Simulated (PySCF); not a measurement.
H₆BN, charge -1, doublet, at the geometry of the source list (a state made from the parent by changing its charge; the spin is typed, not shown lowest) (in this run its highest filled SCF level lies above zero, so its values depend strongly on the basis, on diffuse functions most of all); MP2/def2-SV(P) run with PySCF.

This input is right and runs as meant.

Input for PySCF:
```python
from pyscf import gto, scf, mp

mol = gto.Mole()
mol.atom = '''
    B    -0.824500    0.108500   -0.017900
    N     0.820900   -0.110000    0.018300
    H    -1.225800   -0.630900   -0.859700
    H    -0.985700    1.257400   -0.288300
    H    -1.207600   -0.172300    1.073800
    H     1.018100   -1.066800    0.287500
    H     1.215800    0.535400    0.692800
    H     1.188900    0.078800   -0.906600
'''
mol.basis = 'def2-sv(p)'
mol.charge = -1
mol.spin = 1
mol.verbose = 3
mol.build()

mf = scf.UHF(mol)
mf.kernel()

pt = mp.MP2(mf)
pt.kernel()
print('E(MP2) = %.10f' % pt.e_tot)
```

It converges to -82.68727 Eh.

Edit:
```diff
 mol.spin = 1
+mol.max_memory = 4
 mol.build()
```

**Question.** What happens when this is run?

**Answer.** max_memory was typed in GB, but PySCF reads MB. The program accepts it and gives the same energy as the correct input, -82.68727 Eh, so here the slip does no harm.

Edit:
```diff
 mol.charge = -1
-mol.spin = 1
+mol.spin = 3
 mol.build()
```

**Question.** Predict the outcome of the edited job.

**Answer.** The spin was typed as 3, another state of the same parity. The run ends without an error, but with the wrong result: -82.31531 Eh against -82.68727 Eh for the correct input (233.4 kcal/mol). Signs: electrons (alpha, beta) 11, 8 in place of 10, 9; <S^2> 3.76 in place of 0.75; MP2 correlation energy -0.2670 Eh in place of -0.2767 Eh.

Edit:
```diff
 mol.spin = 1
+mol.unit = 'Bohr'
 mol.build()
```

**Question.** What does the program do after this edit?

**Answer.** unit='Bohr' was typed over coordinates in ångström. The run ends without an error, but with the wrong result: -78.30628 Eh against -82.68727 Eh for the correct input (4.38 Eh). Signs: nuclear repulsion 77.03 Eh in place of 40.76 Eh; MP2 correlation energy -0.2481 Eh in place of -0.2767 Eh.
